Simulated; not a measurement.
C2H8O2Si, SMILES CO[SiH2]CO.

The structure is a stationary point at PBE0-D3(BJ)/def2-SVP. The values are those of a single conformer.

Two levels are set side by side: PBE/def2-TZVPD and PBE0/def2-TZVPD. Energy differences of separate SCF runs at the same geometry; the states with an electron removed or added have multiplicity 2 and 2. Differences are taken from unrounded values.

```
quantity                           PBE0
---------------------------------  ----
vertical ionisation energy (eV)    9.70
vertical singlet–triplet gap (eV)  5.71
```

What does PBE give, and how far is it from PBE0? (An estimate is asked for; the answer gives what the named calculation found.)


| quantity | PBE | PBE minus PBE0 |
|---|---|---|
| vertical ionisation energy (eV) | 9.17 | -0.53 |
| vertical singlet–triplet gap (eV) | 5.23 | -0.48 |
